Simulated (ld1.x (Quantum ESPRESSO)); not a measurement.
Transferability test, TM potential for ytterbium

ld1.x (Quantum ESPRESSO) 7.5 input, shortened:

```
&input
   title='Yb', zed=70., rel=1, dft='PBESOL', iswitch=3,
   config='[Xe] 4f14 5d0 6s1 6p0'
 /
 &inputp
   pseudotype=2, tm=.true., lloc=-2, rcloc=1.35,
   nlcc=.true., rcore=1.15
 /
3
5S  1  0   2.00   0.00  1.35  1.35  0.0
5P  2  1   6.00   0.00  1.55  1.55  0.0
5D  3  2   0.00   0.00  2.75  2.75  0.0
 &test
   configts(1)='5s2 5p6 5d0 6s1 6p0'
 /
```

Occupied shells without a wave of their own: 6s. They enter only through the test configuration that unscreens the potential, and ld1.x also counts them in the model core charge.

Energies are relative to the spin-unpolarised reference configuration 5s2 5p6 5d0 6s1 6p0; without spin polarisation the order of configurations can differ from experiment. Not all tests gave a result: 1 of 7 tests not solved or not reliable. Left out of the table: 5s2 5p6 5d0 6s1 6p1 (pseudo-atom not self-consistent, printed error -171 eV).

ld1.x takes every shell without a wave as core, so the model core holds the 6s electrons as well and exchange and correlation see them twice. This cancels in the reference configuration, but the file is broken for other ones, and its errors say nothing about a proper core correction.

| valence configuration | charge | ΔE all-electron (eV) | error AE − PS (meV) |
| --- | --- | --- | --- |
| 5s2 5p6 5d0 6s2 6p0 | 0 | -6.544 | -109 |
| 5s2 5p6 5d0 6s0 6p0 | +2 | 12.126 | -286 |
| 5s2 5p6 5d0 6s1.5 6p0 | +0.5 | -3.939 | -20 |
| 5s2 5p6 5d0 6s0 6p2 | 0 | -0.484 | -241 |
| 5s2 5p6 5d0.5 6s1.5 6p0 | 0 | -4.913 | -107 |
| 5s2 5p6 5d1 6s0 6p0 | +1 | 2.904 | -79 |

These tests converged, but a pseudo level misses the all-electron one widely, so the file describes the atom poorly there or has found another state: 5s2 5p6 5d0 6s0 6p0: empty 6p by 7.2 eV.

Run time: the calculation behind this took 4.7 s of wall time on one thread (processor not recorded).
